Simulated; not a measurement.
Reactions of CH$_{9}$BOSi$_{2}$, SMILES `[SiH3]BOC[SiH3]`.

Computed with an electronic-structure code on PBE0-D4/def2-TZVP structures; ΔE is electronic, products minus reactants. CCSD(T)/CBS is the MP2 limit (def2-TZVPP, def2-QZVPP) plus CCSD(T) − MP2 in def2-TZVPP, frozen cores. Functionals use def2-TZVPP. For Ga outer-core shells are correlated without core-valence functions, which leaves a few kJ/mol of doubt a bond. Scalar relativity is left out up to krypton. One conformer a species, not always the lowest.

```csv
reaction,HF/CBS(def2) (kcal/mol),ωB97X-V (kcal/mol)
`[SiH3]BOC[SiH3]` + `[OH][Ga]([OH])[Cl]` → `[OH][Ga]([Cl])[O][SiH3]` + `BOC[SiH3]`,-38.2,-28.9
`[SiH3]BOC[SiH3]` + `O[Si](Cl)(Cl)Cl` → `[SiH3]O[Si](Cl)(Cl)Cl` + `BOC[SiH3]`,-39.7,-30.6
`[SiH3]BOC[SiH3]` + `C=CF` → `C=C(F)C[SiH3]` + `OB[SiH3]`,-20.6,-20.3
`[SiH3]BOC[SiH3]` + `C1NCS1` → `[SiH3]N1CSC1` + `COB[SiH3]`,-20.1,-16.0
```

(1) Give the CCSD(T)/CBS values in the same order. (An estimate is asked.)

Largest T1 diagnostic: 0.015, for `[SiH3]BOC[SiH3]`.

## Answers

(1) The program gave: -29.5, -31.3, -20.8, -16.2 kcal/mol.

Wall-clock times of runs on species here: CCSD(T)/def2-TZVPP single point (12 runs), 3.5 s to 18 min each. They ran on 2 to 4 threads of various AMD EPYC, Arm Neoverse and Intel Xeon processors (where recorded), plus one NVIDIA H100 GPU for 2 of the runs. Some shared hosts and GPUs; development build.
